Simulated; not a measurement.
All-electron atom: Ca3+ in [Ne] 3s2 3p5. Method: non-relativistic Kohn-Sham, LDA (Slater exchange, Perdew-Wang correlation), spin-unpolarised, spherical densities, point nucleus; computed with a radial shooting solver on a logarithmic mesh with Libxc functionals.

Normalised radial functions P(r) = r R(r), r in bohr:

```
   r/bohr * 3p (the largest magnitude, 0.98, reaches the edge; | marks zero)
  0.00323                             *
 0.004207                             *
 0.005434                             *
 0.007075                             *
  0.00914                             *
   0.0119                             *
  0.01537                             |*
  0.02002                             |*
  0.02586                             |*
  0.03367                             | *
  0.04349                             |  *
  0.05664                             |    *
  0.07316                             |     *
  0.09526                             |        *
   0.1231                             |          *
   0.1602                             |            *
    0.207                             |             *
   0.2695                             |           *
   0.3482                             |     *
   0.4533                          *  |
   0.5856               *             |
   0.7564      *                      |
    0.985  *                          |
    1.272    *                        |
    1.657           *                 |
     2.14                   *         |
    2.787                         *   |
      3.6                            *|
    4.687                             *
    6.055                             *
    7.884                             *
```

3p: eigenvalue -59.691 eV, 1 radial node at r = 0.419 bohr, <r> = 1.21 bohr, 90 % of the charge inside 1.84 bohr.

Run time: the run behind this needed 0.04 s of wall time on one thread (processor not recorded).
